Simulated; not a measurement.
A set of 12 reactions (ligand exchange), with CCSD(T)/CBS values in kJ/mol:

```
                                                                                                     reaction      ΔE
                                                                              `PP` + `N=CF` → `F/C=N/P` + PH₃    30.4
`[OH][Ge]([OH])([SiH3])[GeH3]` + `[NH2][SnH]([OH])[F]` → `[NH2][SnH]([F])[O][SiH3]` + `[OH][GeH]([OH])[GeH3]`   -86.6
                                                       `C=C[SiH2]O[SiH2]F` + HBr → `C=C[SiH2]Br` + `O[SiH2]F`    11.3
                                                                      `O[SiH](O)O` + H₂S → `O[SiH](O)S` + H₂O    53.1
                                                  `B[CH2][GeH2][SeH]` + `N=CO` → `BN=CO` + `[CH3][GeH2][SeH]`   -83.1
                                                  `CO[SiH2][CH](F)[InH2]` + HCl → `[Cl][InH2]` + `CO[SiH2]CF`  -121.2
                                 `O/C(=C\F)[SiH2]F` + `[BH2][GeH2][OH]` → `[BH2][GeH2][O][SiH2]F` + `O/C=C\F`  -125.3
                                       `[BH2][Al]1[SiH2][S]1` + `N[SiH2]F` → `BN[SiH2]F` + `[AlH]1[SiH2][S]1`  -146.7
                                               `C=[C]([GeH3])Br` + `C[SiH2]N` → `C[SiH2][NH][GeH3]` + `C=CBr`   -16.3
                                                    `COB(F)[SiH2]F` + `N[SiH2]S` → `N[SiH2]S[SiH2]F` + `COBF`  -108.5
                                               `C[SiH2][N](C)[AlH2]` + `CNC` → `C[SiH2]N(C)C` + `C[NH][AlH2]`     6.5
                             `[SiH3][Sb]([SiH3])[Cl]` + `CNB[SiH3]` → `CN([SiH3])B[SiH3]` + `[SiH3][SbH][Cl]`    14.5
```

Calculated with an electronic-structure code (gas phase, PBE0-D4/def2-TZVP geometries, no zero-point term in ΔE). CCSD(T)/CBS is the MP2 limit (def2-TZVPP, def2-QZVPP) plus CCSD(T) − MP2 in def2-TZVPP, frozen cores. This one scheme is used for every species. Double bonds are as drawn, so ΔE can hold a change between cis and trans. Functionals use def2-TZVPP. B3LYP here is the variant with VWN-RPA as its local correlation; programs differ in this. Elements past krypton have def2 core potentials. For Br, Ge, In, Sb, Se, Sn outer-core shells are correlated without core-valence functions, which leaves a few kJ/mol of doubt a bond. Scalar relativity is left out up to krypton. Each species was taken in one conformer, which may not be the lowest. Close contacts that the SMILES don't draw, and that count in the energies: In···O 2.47 Å in `CO[SiH2][CH](F)[InH2]`.

Q: Give the mean, mean absolute and largest difference (level minus CCSD(T)/CBS, kJ/mol) for: PBE-D4, PBE0-D4, B3LYP-D4, ωB97M-V, B2PLYP, r2SCAN, B3LYP, HF/def2-TZVPP, CCSD/def2-TZVPP, CCSD(T)/def2-TZVPP, MP2/def2-QZVPP, SCS-MP2/def2-QZVPP, HF/CBS(def2), CCSD/CBS(def2). (Best estimate.)

A: Computed: 
```csv
level,mean,mean absolute,largest
PBE-D4,3.7,10.3,28.1
PBE0-D4,1.3,6.8,16.8
B3LYP-D4,-1.4,4.9,-14.7
ωB97M-V,-2.0,2.9,-7.0
B2PLYP,-3.0,5.0,-16.8
r2SCAN,-0.4,4.4,-13.5
B3LYP,-2.5,6.8,-24.1
HF/def2-TZVPP,-9.7,14.9,-52.8
CCSD/def2-TZVPP,-1.1,4.4,8.4
CCSD(T)/def2-TZVPP,-0.2,2.4,-5.7
MP2/def2-QZVPP,-2.8,3.0,-10.5
SCS-MP2/def2-QZVPP,-3.8,4.8,-11.2
HF/CBS(def2),-10.3,16.0,-53.0
CCSD/CBS(def2),-0.9,2.1,-6.4
```

The largest T1 diagnostic in the set is 0.016, for `[BH2][Al]1[SiH2][S]1` (customary mark 0.02).

CCSD(T)/CBS is a level of theory with its own doubt, and the functionals carry their triple-zeta basis error, so these figures describe this set and don't rank the functionals.

Wall times of runs on species here (2 to 16 atoms): PBE-D4/def2-TZVPP single point (48 runs), 0.2 to 4.5 s each on 2 to 4 threads, plus one NVIDIA H100 GPU for 4 of the runs; B3LYP-D4/def2-TZVPP single point (48 runs), 0.25 to 10 s each on 2 to 4 threads, plus one NVIDIA H100 GPU for 4 of the runs; wB97M-V/def2-TZVPP single point (48 runs), 0.55 to 21 s each on 2 to 4 threads, plus one NVIDIA H100 GPU for 4 of the runs; CCSD(T)/def2-QZVPP single point (10 runs), 0.95 s to 9.2 min each on 2 to 4 threads, plus one NVIDIA H100 GPU for one of the runs; PBE0-D4/def2-TZVP relaxation (48 runs), 0.6 to 69 s each on 2 to 4 threads, plus one NVIDIA H100 GPU for 6 of the runs; PBE0-D4/def2-TZVP vibrational analysis (37 runs), 0.8 s to 3.7 min each on 2 to 4 threads, plus one NVIDIA H100 GPU for 3 of the runs. They ran on various AMD EPYC, Arm Neoverse and Intel Xeon processors (where recorded). Some hosts and some GPUs were shared, and the program was a development build.
